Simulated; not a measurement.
`F[SiH](F)[Si](Cl)(Cl)Cl` + `C#C[SeH]` → `C#C[Si](Cl)(Cl)Cl` + `F[SiH](F)[SeH]` at 400 K and 1 bar (redistribution).

Gas-phase electronic energies from the program, PBE0-D4/def2-TZVP geometries. CCSD(T)/CBS adds triple-zeta CCSD(T) − MP2 to the extrapolated MP2 energy (def2 sets, frozen cores). For Se outer-core shells are correlated without core-valence functions, which leaves a few kJ/mol of doubt a bond. Scalar relativity is left out up to krypton. One conformer a species, not always the lowest.

```csv
species,CCSD(T)/CBS energy (Eh),H − E (kJ/mol),S (J/(mol·K))
`F[SiH](F)[Si](Cl)(Cl)Cl`,-2157.97114,97.8,471.1
`C#C[SeH]`,-2477.92583,88.5,296.1
`C#C[Si](Cl)(Cl)Cl`,-1745.22500,100.0,396.7
`F[SiH](F)[SeH]`,-2890.73294,87.1,354.3
```

H − E and S are ideal-gas, rigid-rotor, harmonic terms from PBE0-D4/def2-TZVP, for one conformer and one mirror image of each species. 1 Eh = 2625.50 kJ/mol, R = 8.31446 J/(mol·K).

Problem. By hand: ΔE, ΔH, ΔS and ΔG.

Solution. ΔE = (-1745.22500) + (-2890.73294) − (-2157.97114) − (-2477.92583) = -0.06097 Eh = -160.1 kJ/mol. Δ(H − E) = 100.0 + 87.1 − 97.8 − 88.5 = 0.8, so ΔH = -159.3 kJ/mol. ΔS = 396.7 + 354.3 − 471.1 − 296.1 = -16.2 J/(mol·K). ΔG = -159.3 − 400 × (-16.2)/1000 = -152.8 kJ/mol.

Problem. By hand: the equilibrium constant, and the temperature at which ΔG would vanish if ΔH and ΔS stayed fixed.

Solution. log₁₀ K = −ΔG/(RT ln 10) = 20.0. ΔG = 0 at ΔH/ΔS = 9833 K, far beyond where these terms or the molecules hold.

ΔH outweighs TΔS. A doubt of 5 kJ/mol in ΔE shifts log₁₀ K by 0.7 here. Other conformers and mirror images would add mixing entropy, several J/(mol·K) or more a flexible species. Modes under 60 cm⁻¹, often nearly free rotors, make the harmonic entropy too high. These are equilibria of isolated gas molecules and say nothing of rates. Largest T1 diagnostic: 0.011 (customary marks: 0.02 for closed shells, 0.045 for open ones).

Wall-clock times of runs on species here (5 to 8 atoms): PBE0-D4/def2-TZVP relaxation (4 runs), 9 to 32 s each on 2 to 4 threads, plus one NVIDIA H100 GPU for one of the runs; PBE0-D4/def2-TZVP vibrational analysis (4 runs), 39 s to 2.8 min each on 2 to 4 threads, plus one NVIDIA H100 GPU for one of the runs. They ran on various AMD EPYC and Arm Neoverse processors (where recorded). Some hosts and some GPUs were shared, so the times are rough. The program was a development build.
